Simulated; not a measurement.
Values are calculated unless marked as measured or tabulated.
Effect of the nuclear size on neutral darmstadtium, [Rn] 5f14 6d9 7s1. Level of theory: Dirac Kohn-Sham, exchange-only LDA, spin-unpolarised, spherical densities, finite nucleus; open shells are shared between the two j in proportion to 2j + 1; Fermi nuclear charge, rms radius 6.05 fm (a radial shooting solver on a logarithmic mesh with Libxc functionals). The rms radius is varied about that value; shifts are against it.

| rms radius (fm) | total energy shift (eV) | density at nucleus (e/bohr^3) | 1s1/2 shift (meV) | 2s1/2 shift (meV) | 6s1/2 shift (meV) | 6p1/2 shift (meV) | 7s1/2 shift (meV) | 6d5/2 shift (meV) | 7p1/2 (empty) shift (meV) |
|---|---|---|---|---|---|---|---|---|---|
| 5.0838 | -659 | 3.386e+07 | -237000 | -49400 | -238 | -31.7 | -24.0 | 4.33 | -0.738 |
| 5.6528 | -274 | 3.084e+07 | -98500 | -20500 | -98.6 | -13.2 | -9.95 | 1.80 | -0.308 |
| 6.0522 | 0 | 2.903e+07 | 0.000 | 0.000 | 0.000 | 0.000 | 0.000 | 0.000 | 0.000 |
| 6.5727 | 360 | 2.699e+07 | 130000 | 26900 | 129 | 17.4 | 13.1 | -2.36 | 0.408 |
| 7.305 | 872 | 2.457e+07 | 314000 | 65100 | 313 | 42.4 | 31.6 | -5.73 | 0.993 |

Slopes of the eigenvalues against <r^2> in GHz/fm^2, as finite differences over the two radii next to the reference (eigenvalue slopes, not the field-shift constants of lines): 1s1/2 4910000, 2s1/2 1020000, 6s1/2 4900, 6p1/2 658, 7s1/2 495, 6d5/2 -89.5, 7p1/2 (empty) 15.4.

Cost: 5 timed runs behind this took 0.21 s of wall time each, on one thread (processor not recorded).
